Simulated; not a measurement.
## A barrier at the coupled-cluster level

Start structure (GeNH$_{4}$F, singlet), relaxed at PBE0-D4/def2-TZVP:

Ge1  (-0.149, -0.424, 0.518)
F2  (1.482, -0.687, 1.099)
N3  (-0.175, 0.692, -0.908)
H4  (0.265, 0.350, -1.750)
H5  (-0.648, -1.806, 0.090)
H6  (-0.888, 0.232, 1.687)
H7  (0.113, 1.643, -0.735)
(Å)

The step: GeNH₄F ([NH2][GeH2][F]) → GeNH₃ ([NH][GeH2]) + HF; bonds formed: F2–H4; bonds broken: Ge1–F2, N3–H4. Computed with an electronic-structure code (basis: def2-TZVPP and def2-QZVPP); correlated methods freeze the cores. Filled d shells of the heavier atoms are correlated. The def2 sets are not built for correlating such inner shells, so the correlated values are less sure here. Extrapolation: Hartree–Fock as exp(−7.88 √X), correlation as X^−2.97. Energies below are by CCSD(T) at an estimated basis limit (MP2 extrapolated from triple and quadruple zeta, plus CCSD(T) − MP2 in triple zeta).

**Question.** What are the electronic barrier and the energy of the step, from the start structure to the end structure? (To be estimated.)

**Answer.** The calculation gives: Barrier 65.92 kcal/mol; step energy 56.20 kcal/mol (uphill); reverse barrier, their difference, 9.72 kcal/mol. Barrier and step energy count from the start structure, the reverse barrier from the end structure.

The saddle point: One imaginary mode of 253i cm⁻¹.
```tsv
pair	start (Å)	saddle (Å)	end (Å)
F2–H4	3.27	1.02	0.96
Ge1–F2	1.75	2.33	3.63
N3–H4	1.01	1.56	1.62
```

Zero-point energy (harmonic, PBE0-D4): ZPE is 27.74 kcal/mol at the start and 24.78 kcal/mol at the saddle, so the barrier goes from 65.92 to 62.96 kcal/mol.

First-order rate constant out of the start structure at 298 K by transition-state theory, with harmonic vibrational free energies alone and no tunnelling: ΔA‡ = 63.07 kcal/mol, so k = (kB T/h) exp(−ΔA‡/kB T) ≈ 10^-33 s⁻¹ (an order of magnitude at best: rotation, the number of equivalent paths and anharmonicity are left out).

The T1 diagnostic stays at or below 0.019. The restricted Hartree–Fock reference is unstable towards an unrestricted one at one or more of these structures.

Labels in which every atom is bracketed show which atoms are joined, not bond orders.

For scale, one of the runs: CCSD(T)/def2-TZVPP, 166 basis functions, launched by `dft run in.yaml --threads 2 --pin off --events-out ev --progress --plain --max-ram 4352MiB`. The run took 56 s on 2 CPU threads of an Arm Neoverse V1 (shared host), with 1.4 GiB of host memory at its peak.
